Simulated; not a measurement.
Program: an electronic-structure code. Geometries: PBE0-D4/def2-TZVP. ΔE: electronic, gas phase. CCSD(T)/CBS adds triple-zeta CCSD(T) − MP2 to the extrapolated MP2 energy (def2 sets, frozen cores). This one scheme is used for every species. Functionals use def2-TZVPP. B3LYP here is the variant with VWN-RPA as its local correlation; programs differ in this. HSE06 is defined as in plane-wave codes. For Ga outer-core shells are correlated without core-valence functions, which leaves a few kJ/mol of doubt a bond. Scalar relativity is left out up to krypton. Each species was taken in one conformer, which may not be the lowest.

Reaction (formal exchange of groups at a B–C bond): `BC(=C)Cl` + `[OH][GaH][F]` → `[BH2][Ga]([OH])[F]` + `C=CCl`

`BC(=C)Cl`:

Cartesian coordinates in Å:
```
B -0.158 1.045 0.765
C 0.433 -0.034 -0.156
C -0.308 -1.045 -0.622
Cl 2.113 0.057 -0.608
H 0.501 1.947 1.180
H -1.314 0.947 1.052
H 0.086 -1.818 -1.272
H -1.353 -1.099 -0.338
```

`[OH][GaH][F]`:

Z-matrix (Å, degrees):
```
Ga
O 1 1.771
F 1 1.746 2 111.1
H 1 1.545 2 128.8 3 180.0
H 2 0.959 1 114.5 3 -180.0
```

`[BH2][Ga]([OH])[F]`:

Cartesian coordinates in Å:
```
B 1.428 -0.552 0.426
Ga -0.501 0.091 0.038
O -1.078 0.999 -1.378
F -1.822 -0.237 1.167
H 2.192 0.136 1.031
H 1.801 -1.624 0.058
H -2.020 1.188 -1.341
```

`C=CCl`:

Cartesian coordinates in Å:
```
C 0.023 0.654 0.342
C -0.145 -0.542 -0.190
Cl 0.921 -1.219 -1.360
H 0.854 1.293 0.072
H -0.688 1.015 1.074
H -0.966 -1.201 0.063
```

```csv
level,ΔE (kJ/mol),difference from CCSD(T)/CBS
LDA (SPW92),35.1,9.2
PBE-D4,27.7,1.8
revPBE-D4,29.7,3.8
BLYP-D4,29.5,3.6
r2SCAN-D4,31.0,5.1
B97M-V,36.4,10.5
B3LYP-D4,29.0,3.1
r2SCANh-D4,30.8,4.9
r2SCAN0-D4,30.5,4.6
HSE06-D4,27.9,2.0
BHLYP-D4,29.4,3.5
CAM-B3LYP-D4,29.0,3.1
ωB97X-V,26.7,0.8
ωB97M-V,29.8,3.9
B2PLYP,29.5,3.6
PBE-QIDH,30.1,4.2
BLYP,25.3,-0.6
r2SCAN,30.6,4.7
PBE0,26.3,0.4
B3LYP,26.2,0.3
r2SCANh,30.4,4.5
r2SCAN0,30.0,4.1
HSE06,26.7,0.8
BHLYP,28.1,2.2
LC-ωPBE,22.4,-3.5
RPA@PBE/def2-TZVPP,28.4,2.5
HF/def2-SVP,28.2,2.3
MP2/def2-SVP,36.2,10.3
CCSD(T)/def2-SVP,31.5,5.6
HF/def2-TZVPP,29.0,3.1
MP2/def2-TZVPP,33.6,7.7
SCS-MP2/def2-TZVPP,31.5,5.6
CCSD/def2-TZVPP,25.9,0.0
CCSD(T)/def2-TZVPP,28.4,2.5
HF/def2-QZVPP,30.6,4.7
MP2/def2-QZVPP,32.8,6.9
SCS-MP2/def2-QZVPP,31.2,5.3
HF/CBS(def2),30.8,4.9
MP2/CBS(def2),31.2,5.3
CCSD/CBS(def2),23.5,-2.4
CCSD(T)/CBS,25.9,0
```

Largest T1 diagnostic among the species: 0.015.

Leaving LDA and LC-ωPBE aside and taking each functional with its dispersion term where it has one, the values spread over 9.7 kJ/mol, from ωB97X-V to B97M-V. LDA lies +9.1 kJ/mol from PBE without D4. At CCSD(T), def2-SVP lies +5.6 kJ/mol from the extrapolated value and def2-TZVPP +2.5 kJ/mol.

CCSD(T)/CBS has its own doubt, a few kJ/mol and more with outer-core shells, so smaller differences from it don't rank the levels.

Wall-clock times of runs on species here (5 to 8 atoms): BLYP-D4/def2-TZVPP single point (4 runs), 0.45 to 2.4 s each on 2 to 4 threads; LC-wPBE/def2-TZVPP single point (3 runs), 0.55 to 2.6 s each on 2 to 4 threads; CAM-B3LYP-D4/def2-TZVPP single point (4 runs), 0.7 to 3.5 s each on 2 to 4 threads; r2SCAN-D4/def2-TZVPP single point (4 runs), 0.9 to 5 s each on 2 to 4 threads; MP2/def2-QZVPP single point (3 runs), 12 to 19 s each on 2 threads; PBE0-D4/def2-TZVP vibrational analysis (4 runs), 15 to 99 s each on 2 to 4 threads. They ran on Arm Neoverse V1 or Intel Xeon Platinum 8488C (where recorded). Some hosts were shared with other jobs. The program was a development build.
